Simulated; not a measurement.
`[SiH3]C[CH2][GaH2]` → `[CH2]` (triplet) + `[SiH3][CH2][GaH2]` at 400 K and 1 bar (formal loss of a carbene).

Program: an electronic-structure code. Geometries: PBE0-D4/def2-TZVP. ΔE: electronic, gas phase. CCSD(T)/CBS adds triple-zeta CCSD(T) − MP2 to the extrapolated MP2 energy (def2 sets, frozen cores). This one scheme is used for every species. Triplets are unrestricted, without spin–orbit coupling. For Ga outer-core shells are correlated without core-valence functions, which leaves a few kJ/mol of doubt a bond. Scalar relativity is left out up to krypton. One conformer a species, not always the lowest.

| species | CCSD(T)/CBS energy (Eh) | H − E (kJ/mol) | S (J/(mol·K)) |
| --- | --- | --- | --- |
| `[SiH3]C[CH2][GaH2]` | -2294.51635 | 279.5 | 387.9 |
| `[CH2]` (triplet) | -39.09499 | 59.0 | 205.7 |
| `[SiH3][CH2][GaH2]` | -2255.26496 | 199.8 | 370.6 |

H − E and S are ideal-gas, rigid-rotor, harmonic terms from PBE0-D4/def2-TZVP, for one conformer and one mirror image of each species, with the whole ground term of open shells counted as degenerate. 1 Eh = 2625.50 kJ/mol, R = 8.31446 J/(mol·K).

Task: By hand: ΔE, ΔH, ΔS and ΔG.

Result: ΔE = (-39.09499) + (-2255.26496) − (-2294.51635) = 0.15640 Eh = 410.6 kJ/mol. Δ(H − E) = 59.0 + 199.8 − 279.5 = -20.7, so ΔH = 389.9 kJ/mol. ΔS = 205.7 + 370.6 − 387.9 = 188.4 J/(mol·K). ΔG = 389.9 − 400 × (188.4)/1000 = 314.5 kJ/mol.

Task: By hand: the equilibrium constant, and the temperature at which ΔG would vanish if ΔH and ΔS stayed fixed.

Result: log₁₀ K = −ΔG/(RT ln 10) = -41.1. ΔG = 0 at ΔH/ΔS = 2070 K.

The number of gas molecules changes by +1, which sets the sign of ΔS. A doubt of 5 kJ/mol in ΔE shifts log₁₀ K by 0.7 here. Other conformers and mirror images would add mixing entropy, several J/(mol·K) or more a flexible species. A triplet takes part, so the spin changes. These are equilibria of isolated gas molecules and say nothing of rates. Largest T1 diagnostic: 0.012 (customary marks: 0.02 for closed shells, 0.045 for open ones).

Wall-clock times of runs on species here (3 to 13 atoms): PBE0-D4/def2-TZVP relaxation (3 runs), 2.4 to 70 s each; PBE0-D4/def2-TZVP vibrational analysis (3 runs), 1.9 s to 3.8 min each. They ran on 2 to 4 threads of AMD EPYC 7R13 or Arm Neoverse V1. The hosts were shared, and the program was a development build.
